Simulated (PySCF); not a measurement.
Isomers of C10H11N.

All values: PBE0/pcSseg-1 (PySCF) at GFN2-xTB geometries, gas phase, one conformer each.

(1) Rank by the highest Hirshfeld charge on any atom, lowest value first.
A. 1,2-dimethylindole, `c1c(n(C)c2c1cccc2)C`
B. `[CH:1]#[C:2]/[C:3]([CH3:4])=[CH:5]/[CH2:6][n:7]1[cH:8][cH:9][cH:10][cH:11]1` with C3–C5–C6–N7 179°, C5–C6–N7–C8 -88°
C. `[CH3:1][CH2:2][CH2:3][c:4]1[cH:5][cH:6][cH:7][c:8]([C:9]#[N:10])[cH:11]1` with C1–C2–C3–C4 180°, C2–C3–C4–C5 -89°

(2) Rank by the lowest IAO charge on any atom, highest value first.
A. `[CH:1]1=[CH:2][CH2:3][C:4]([n:5]2[cH:6][cH:7][cH:8][cH:9]2)=[CH:10][CH2:11]1` with C3–C4–N5–C6 -158°, C1–C2–C3–C4 12°, C2–C3–C4–N5 167°, C4–C10–C11–C1 10°, C2–C1–C11–C10 -10°
B. `[CH2:1]=[CH:2][C:3](=[CH2:4])[CH2:5][c:6]1[cH:7][cH:8][cH:9][cH:10][n:11]1` with C1–C2–C3–C4 180°, C2–C3–C5–C6 68°, C3–C5–C6–C7 59°
C. `[CH3:1][c:2]1[cH:3][cH:4][cH:5][c:6]([C@H:7]([CH3:8])[C:9]#[N:10])[cH:11]1` with C5–C6–C7–C8 -103°

(3) Rank by LUMO energy, lowest first.
A. `[CH:1]1=[CH:2][CH2:3][C:4]([n:5]2[cH:6][cH:7][cH:8][cH:9]2)=[CH:10][CH2:11]1` with C3–C4–N5–C6 -158°, C1–C2–C3–C4 12°, C2–C3–C4–N5 167°, C4–C10–C11–C1 10°, C2–C1–C11–C10 -10°
B. `[CH2:1]=[CH:2]/[CH:3]=[CH:4]/[CH:5]=[CH:6]\[n:7]1[cH:8][cH:9][cH:10][cH:11]1` with C1–C2–C3–C4 -179°, C3–C4–C5–C6 -174°, C5–C6–N7–C8 31°
C. `[CH2:1]=[C:2]([CH3:3])/[CH:4]=[CH:5]\[c:6]1[cH:7][cH:8][cH:9][cH:10][n:11]1` with C1–C2–C4–C5 -160°, C4–C5–C6–C7 52°
D. `[CH2:1]=[CH:2][C:3](=[CH2:4])[CH2:5][c:6]1[cH:7][cH:8][cH:9][cH:10][n:11]1` with C1–C2–C3–C4 180°, C2–C3–C5–C6 68°, C3–C5–C6–C7 59°
E. `[CH2:1]=[C:2]=[C:3]([CH3:4])[n:5]1[cH:6][cH:7][cH:8][c:9]1[CH:10]=[CH2:11]` with C2–C3–N5–C6 -144°, C8–C9–C10–C11 17°

Results:

(1) A (+0.058 e), C (+0.077 e), B (+0.091 e).

(2) A (-0.280 e), B (-0.329 e), C (-0.427 e).

(3) B (-1.59 eV), C (-1.41 eV), D (-0.93 eV), E (-0.57 eV), A (-0.20 eV).

All values together:

```json
{"SMILES": "Cc1cc2ccccc2n1C", "μ (D)": "3.00", "HOMO (eV)": "-5.70", "LUMO (eV)": "-0.12", "lowest IAO charge (e)": "-0.433 (C)", "highest IAO charge (e)": "+0.163 (H)", "lowest Hirshfeld charge (e)": "-0.115 (C)", "highest Hirshfeld charge (e)": "+0.058 (H)"}
{"SMILES": "C=C(C)/C=C\\c1ccccn1", "μ (D)": "2.16", "HOMO (eV)": "-6.57", "LUMO (eV)": "-1.41", "lowest IAO charge (e)": "-0.424 (C)", "highest IAO charge (e)": "+0.166 (H)", "lowest Hirshfeld charge (e)": "-0.160 (N)", "highest Hirshfeld charge (e)": "+0.067 (C)"}
{"SMILES": "C#C/C(C)=C/Cn1cccc1", "μ (D)": "2.12", "HOMO (eV)": "-6.13", "LUMO (eV)": "-0.89", "lowest IAO charge (e)": "-0.427 (C)", "highest IAO charge (e)": "+0.203 (H)", "lowest Hirshfeld charge (e)": "-0.113 (C)", "highest Hirshfeld charge (e)": "+0.091 (H)"}
{"SMILES": "C=CC(=C)Cc1ccccn1", "μ (D)": "1.96", "HOMO (eV)": "-6.73", "LUMO (eV)": "-0.93", "lowest IAO charge (e)": "-0.329 (C)", "highest IAO charge (e)": "+0.164 (H)", "lowest Hirshfeld charge (e)": "-0.148 (N)", "highest Hirshfeld charge (e)": "+0.074 (C)"}
{"SMILES": "CCCc1cccc(C#N)c1", "μ (D)": "5.00", "HOMO (eV)": "-7.61", "LUMO (eV)": "-1.48", "lowest IAO charge (e)": "-0.418 (C)", "highest IAO charge (e)": "+0.169 (H)", "lowest Hirshfeld charge (e)": "-0.224 (N)", "highest Hirshfeld charge (e)": "+0.077 (C)"}
{"SMILES": "C=C=C(C)n1cccc1C=C", "μ (D)": "1.99", "HOMO (eV)": "-5.68", "LUMO (eV)": "-0.57", "lowest IAO charge (e)": "-0.422 (C)", "highest IAO charge (e)": "+0.173 (H)", "lowest Hirshfeld charge (e)": "-0.113 (C)", "highest Hirshfeld charge (e)": "+0.060 (H)"}
{"SMILES": "C1=CCC(n2cccc2)=CC1", "μ (D)": "1.72", "HOMO (eV)": "-6.13", "LUMO (eV)": "-0.20", "lowest IAO charge (e)": "-0.280 (C)", "highest IAO charge (e)": "+0.157 (H)", "lowest Hirshfeld charge (e)": "-0.100 (C)", "highest Hirshfeld charge (e)": "+0.051 (C/H)"}
{"SMILES": "Cc1cccc([C@H](C)C#N)c1", "μ (D)": "3.88", "HOMO (eV)": "-7.29", "LUMO (eV)": "-0.53", "lowest IAO charge (e)": "-0.427 (C)", "highest IAO charge (e)": "+0.172 (H)", "lowest Hirshfeld charge (e)": "-0.232 (N)", "highest Hirshfeld charge (e)": "+0.087 (C)"}
{"SMILES": "C=C/C=C/C=C\\n1cccc1", "μ (D)": "1.03", "HOMO (eV)": "-5.94", "LUMO (eV)": "-1.59", "lowest IAO charge (e)": "-0.315 (C)", "highest IAO charge (e)": "+0.163 (H)", "lowest Hirshfeld charge (e)": "-0.097 (C)", "highest Hirshfeld charge (e)": "+0.055 (H)"}
```

Conformers: `[CH2:1]=[C:2]([CH3:3])/[CH:4]=[CH:5]\[c:6]1[cH:7][cH:8][cH:9][cH:10][n:11]1` with C1–C2–C4–C5 -160°, C4–C5–C6–C7 52°; `[CH:1]#[C:2]/[C:3]([CH3:4])=[CH:5]/[CH2:6][n:7]1[cH:8][cH:9][cH:10][cH:11]1` with C3–C5–C6–N7 179°, C5–C6–N7–C8 -88°; `[CH2:1]=[CH:2][C:3](=[CH2:4])[CH2:5][c:6]1[cH:7][cH:8][cH:9][cH:10][n:11]1` with C1–C2–C3–C4 180°, C2–C3–C5–C6 68°, C3–C5–C6–C7 59°; `[CH3:1][CH2:2][CH2:3][c:4]1[cH:5][cH:6][cH:7][c:8]([C:9]#[N:10])[cH:11]1` with C1–C2–C3–C4 180°, C2–C3–C4–C5 -89°; `[CH2:1]=[C:2]=[C:3]([CH3:4])[n:5]1[cH:6][cH:7][cH:8][c:9]1[CH:10]=[CH2:11]` with C2–C3–N5–C6 -144°, C8–C9–C10–C11 17°; `[CH:1]1=[CH:2][CH2:3][C:4]([n:5]2[cH:6][cH:7][cH:8][cH:9]2)=[CH:10][CH2:11]1` with C3–C4–N5–C6 -158°, C1–C2–C3–C4 12°, C2–C3–C4–N5 167°, C4–C10–C11–C1 10°, C2–C1–C11–C10 -10°; `[CH3:1][c:2]1[cH:3][cH:4][cH:5][c:6]([C@H:7]([CH3:8])[C:9]#[N:10])[cH:11]1` with C5–C6–C7–C8 -103°; `[CH2:1]=[CH:2]/[CH:3]=[CH:4]/[CH:5]=[CH:6]\[n:7]1[cH:8][cH:9][cH:10][cH:11]1` with C1–C2–C3–C4 -179°, C3–C4–C5–C6 -174°, C5–C6–N7–C8 31°.

Time and hardware: 9 timed runs behind this (PBE0/pcSseg-1 NMR shielding; inputs of 22 atoms) needed 46 s to 2.8 min of wall time each (median 57 s), on one thread of various Arm Neoverse and Intel Xeon processors (where recorded). Some hosts were shared with other jobs, which can slow a run.
